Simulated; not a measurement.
Values are calculated unless marked as measured or tabulated.
Species: Lr3+. Configuration: [Rn] 5f11 7s2 7p1 (not the ground configuration).

Code: a radial shooting solver on a logarithmic mesh with Libxc functionals. Model: Dirac Kohn-Sham, PBE, spin-unpolarised, spherical densities, finite nucleus; open shells fill j = l - 1/2 first; Fermi nuclear charge, rms radius 5.95 fm (estimated from 0.836 A^(1/3) + 0.57 fm).

Energy parts (Ry):
total: -75445.3599
kinetic: 99301.4802
electron-nucleus: -200835.7864
Hartree: 27272.9981
exchange-correlation: -1184.0518

Orbitals (lengths in bohr, moments of r in powers of bohr):
| orbital | occ. | eigenvalue (Ry) | <r^4> | <1/r> | small-component weight |
|---|---|---|---|---|---|
| 1s1/2 | 2 | -11267.61 | 1.047e-07 | 152.6 | 1.67e-01 |
| 2s1/2 | 2 | -2204.364 | 0.00001332 | 39.72 | 4.03e-02 |
| 2p1/2 | 2 | -2138.376 | 7.272e-06 | 39.87 | 4.06e-02 |
| 2p3/2 | 4 | -1636.402 | 0.00001720 | 26.01 | 3.25e-02 |
| 3s1/2 | 2 | -578.6289 | 0.0004737 | 14.21 | 1.40e-02 |
| 3p1/2 | 2 | -547.4264 | 0.0003909 | 14.16 | 1.41e-02 |
| 3p3/2 | 4 | -428.4112 | 0.0007288 | 10.47 | 1.16e-02 |
| 3d3/2 | 4 | -379.4203 | 0.0004475 | 10.38 | 1.15e-02 |
| 3d5/2 | 6 | -357.1156 | 0.0005294 | 9.735 | 1.10e-02 |
| 4s1/2 | 2 | -159.5598 | 0.009117 | 6.092 | 5.32e-03 |
| 4p1/2 | 2 | -144.8102 | 0.008983 | 5.993 | 5.23e-03 |
| 4p3/2 | 4 | -112.0677 | 0.01551 | 4.733 | 4.30e-03 |
| 4d3/2 | 4 | -88.87741 | 0.01526 | 4.562 | 4.08e-03 |
| 4d5/2 | 6 | -83.17189 | 0.01756 | 4.334 | 3.87e-03 |
| 4f5/2 | 6 | -52.62622 | 0.01572 | 4.104 | 3.53e-03 |
| 4f7/2 | 8 | -51.01301 | 0.01679 | 4.019 | 3.44e-03 |
| 5s1/2 | 2 | -40.31956 | 0.1434 | 2.783 | 1.89e-03 |
| 5p1/2 | 2 | -34.08230 | 0.1626 | 2.675 | 1.79e-03 |
| 5p3/2 | 4 | -25.34571 | 0.2827 | 2.190 | 1.43e-03 |
| 5d3/2 | 4 | -16.20388 | 0.4124 | 1.978 | 1.21e-03 |
| 5d5/2 | 6 | -14.91040 | 0.4812 | 1.886 | 1.13e-03 |
| 5f5/2 | 6 | -4.59978 | 1.636 | 1.451 | 7.10e-04 |
| 5f7/2 | 5 | -4.37760 | 1.812 | 1.414 | 6.81e-04 |
| 6s1/2 | 2 | -8.55591 | 2.913 | 1.202 | 5.07e-04 |
| 6p1/2 | 2 | -6.52931 | 4.175 | 1.094 | 4.28e-04 |
| 6p3/2 | 4 | -4.90741 | 8.061 | 0.8947 | 3.11e-04 |
| 7s1/2 | 2 | -2.35752 | 73.25 | 0.5013 | 1.08e-04 |
| 7p1/2 | 1 | -1.84773 | 122.2 | 0.4398 | 8.50e-05 |
| 7p3/2 | 0 | -1.56420 | 206.2 | 0.3818 | 6.86e-05 |

The highest occupied level is 7p1/2 at -25.140 eV. The density falls to 0.001 e/bohr^3 at r = 4.28 bohr.

The run behind this took 0.28 s of wall time on one thread (processor not recorded).
